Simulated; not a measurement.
Values are calculated unless marked as measured or tabulated.
No XXXIII, configuration [Xe] 4f14 5d2. Level of theory: scalar-relativistic Kohn-Sham, LDA (Slater exchange, VWN5 correlation), spin-polarised, spherical densities, finite nucleus; open shells are filled with parallel spins first (spin-orbit coupling, left out, can overturn this in heavy ions); Fermi nuclear charge, rms radius 5.9 fm (estimated from 0.836 A^(1/3) + 0.57 fm) (a radial shooting solver on a logarithmic mesh with Libxc functionals).

Normalised radial functions P(r) = r R(r), r in bohr:

```
   r/bohr * 5p up, o 5p down, + 5d up (the largest magnitude, 1.63, reaches the edge; | marks zero, & curves that meet)
 0.001406                             &
 0.001611                             &
 0.001831                             &
 0.002081                             +&
 0.002384                             +&
 0.002709                             +&
 0.003104                             +&
 0.003528                             +&
 0.004009                             +&
 0.004593                             + &
 0.005221                             + &
 0.005981                             + &
 0.006798                             +  &
 0.007726                             +  &
 0.008852                             +   &
  0.01006                             +    &
  0.01153                             |+   &
   0.0131                             |+    &
  0.01489                             |+     &
  0.01706                             |+      &
  0.01939                             | +     &
  0.02221                             | +      &
  0.02525                             |  +     &
  0.02869                             |   +   &
  0.03287                             |    +  &
  0.03736                             |     &
  0.04246                             |   &  +
  0.04865                             | &      +
  0.05529                           & |         +
  0.06335                        &    |          +
    0.072                     &       |          +
  0.08183                  &          |          +
  0.09375                 &           |         +
   0.1066                  &          |      +
   0.1221                     &       |  +
   0.1387                          & +|
   0.1577                       +     |  &
   0.1807                  +          |         &
   0.2053              +              |              &
   0.2352             +               |                &
   0.2674               +             |             &
   0.3039                    +        |       &
   0.3482                           &+|
   0.3957                 &           |       +
   0.4533        &                    |                +
   0.5152   &                         |                      +
   0.5856  &                          |                         +
   0.6709     &                       |                        +
   0.7625           &                 |                    +
   0.8736                 &           |              +
   0.9929                      &      |        +
    1.128                          &  |    +
    1.293                            &| +
    1.469                             &+
    1.684                             &
    1.913                             &
```

5p up: eigenvalue -1160.5 eV, 3 radial nodes at r = 0.0518, 0.148, 0.341 bohr, <r> = 0.571 bohr, 90 % of the charge inside 0.799 bohr. 5p down: eigenvalue -1156.8 eV, 3 radial nodes at r = 0.0518, 0.147, 0.341 bohr, <r> = 0.570 bohr, 90 % of the charge inside 0.798 bohr. 5d up: eigenvalue -981.98 eV, 2 radial nodes at r = 0.135, 0.353 bohr, <r> = 0.614 bohr, 90 % of the charge inside 0.868 bohr.

Cost: the calculation behind this needed 0.26 s of wall time on one thread (processor not recorded).
